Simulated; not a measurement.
The numbers below are computed, except where a source is named.
All-electron atom: Ra3+ in [Hg] 6p5 (the NIST ground configuration). Code: a radial shooting solver on a logarithmic mesh with Libxc functionals. Model: scalar-relativistic Kohn-Sham, RPBE, spin-polarised, spherical densities, finite nucleus; open shells are filled with parallel spins first (spin-orbit coupling, left out, can overturn this in heavy ions); Fermi nuclear charge, rms radius 5.7211 fm.

Radial electron density D(r) = 4 pi r^2 rho(r):

```
   r/bohr * D(r) (the largest magnitude, 171, reaches the edge; | marks zero)
 0.001252 |       *
 0.001469 |        *
  0.00171 |          *
 0.002007 |             *
 0.002336 |               *
 0.002742 |                  *
 0.003192 |                      *
 0.003745 |                         *
 0.004395 |                             *
 0.005117 |                                *
 0.006005 |                                   *
 0.006991 |                                      *
 0.008203 |                                       *
 0.009627 |                                       *
  0.01121 |                                       *
  0.01315 |                                     *
  0.01531 |                                    *
  0.01797 |                                   *
  0.02108 |                                   *
  0.02455 |                                      *
  0.02881 |                                           *
  0.03353 |                                                *
  0.03935 |                                                     *
  0.04581 |                                                      *
  0.05376 |                                                    *
  0.06309 |                                               *
  0.07345 |                                           *
  0.08619 |                                           *
   0.1003 |                                               *
   0.1177 |                                                   *
   0.1382 |                                                  *
   0.1609 |                                           *
   0.1888 |                                  *
   0.2198 |                              *
   0.2579 |                                *
   0.3002 |                                    *
   0.3523 |                                  *
   0.4135 |                          *
   0.4813 |                  *
   0.5648 |            *
   0.6576 |          *
   0.7717 |         *
   0.9056 |       *
    1.054 |     *
    1.237 |   *
     1.44 |  *
     1.69 | *
    1.983 | *
    2.309 |*
     2.71 |*
    3.154 *
    3.702 *
    4.309 *
    5.057 *
    5.935 *
```

D(r) has 4 maxima, at r = 0.00932, 0.0451, 0.126, 0.315 bohr, and minima at 0.0186, 0.0796, 0.223 bohr, inside which lie 1.86, 10.87, 30.03 electrons.

The run behind this took 0.43 s on one thread (processor not recorded).
